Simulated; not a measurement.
Frontier orbitals of C2H9AlO (`[CH3][AlH-]([CH3])[OH2+]`).

The species carries charge 0 and has multiplicity 1. Geometry: relaxed with PBE0-D4/def2-TZVP. It is one conformer, not always the lowest. Basis def2-TZVPP.

```json
{"functional": "PBE", "HOMO (eV)": "-5.79", "LUMO (eV)": "-1.27", "gap (eV)": "4.52"}
{"functional": "revPBE", "HOMO (eV)": "-5.73", "LUMO (eV)": "-1.20", "gap (eV)": "4.53"}
{"functional": "PBE0", "HOMO (eV)": "-7.06", "LUMO (eV)": "-0.38", "gap (eV)": "6.68"}
{"functional": "ωB97M-V", "HOMO (eV)": "-9.32", "LUMO (eV)": "1.10", "gap (eV)": "10.42"}
```

What is the vertical ionisation energy at frozen-core CCSD(T)/CBS(def2)? (An estimate is asked.)

The calculation gave: 9.54 eV (T1 of the cation 0.033).

Against PBE, PBE0 changes HOMO and LUMO by −1.27 and +0.89 eV, ωB97M-V by −3.53 and +2.38 eV. A gap of 4.51 eV thus becomes 10.42 eV for the same molecule, so an orbital gap means little without its functional. A positive LUMO is unbound and depends on the basis. −ε(HOMO) differs from that ionisation energy by −3.76 eV with PBE and −0.23 eV with ωB97M-V.

Wall-clock times of runs on this molecule (13 atoms): PBE0-D4/def2-TZVPP single point, 4.2 s on 2 threads; PBE0-D4/def2-TZVP vibrational analysis, 2.2 min on one NVIDIA H100 GPU, with 2 threads. The processor was AMD EPYC 7R13. The hosts and some GPUs were shared, and the program was a development build.
